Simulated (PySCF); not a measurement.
A GIAO shielding run with PySCF 2.14 (density fitting, non-relativistic, gas phase) on SMILES Bc1ccoc1Br, C4H4BBrO:

```
$ OMP_NUM_THREADS=1 python probes_run.py task.json out

{"job": {"kind": "nmr", "xc": "PBE0", "basis": "aug-cc-pVDZ", "pop": true}, "charge": 0, "multiplicity": 1}
B     -1.806642    -0.615804     0.333767
C     -0.389030    -0.119341     0.069040
C      0.830834    -0.879518    -0.099230
C      1.834420     0.004784    -0.310205
O      1.342822     1.278879    -0.290623
C      0.035633     1.191613    -0.067242
Br    -0.887439     2.788971     0.011373
H     -2.022141    -1.801301     0.430954
H     -2.715970     0.170690     0.444910
H      0.917539    -1.963412    -0.058738
H      2.902877    -0.081441    -0.486880
```

Hardware: 1 thread of an Arm Neoverse V1, shared host. The job also computes population analyses, field gradients, ring-centre shieldings.

Question: How large is the calculation?

Answer: 76 electrons, 210 basis functions and 846 auxiliary functions.

Question: How long does it take, and how much memory does it need?

Answer: 35 s of wall time, with 13 SCF cycles and 5 response iterations; peak memory 0.9 GiB. Times on a shared host scatter by some tens of per cent.

Question: And these other runs on the same molecule and hardware: GIAO shielding at B97-2/pcSseg-1; GIAO shielding at B97-D/pcSseg-1; GIAO shielding at BHandHLYP/pcSseg-1; GIAO shielding at CAM-B3LYP/pcSseg-1; GIAO shielding at LC-wPBE/pcSseg-1; GIAO shielding at OPBE/pcSseg-1?

Answer: B97-2/pcSseg-1: 163 functions, 19 s; B97-D/pcSseg-1: 163 functions, 26 s; BHandHLYP/pcSseg-1: 163 functions, 20 s; CAM-B3LYP/pcSseg-1: 163 functions, 28 s; LC-wPBE/pcSseg-1: 163 functions, 35 s; OPBE/pcSseg-1: 163 functions, 26 s.
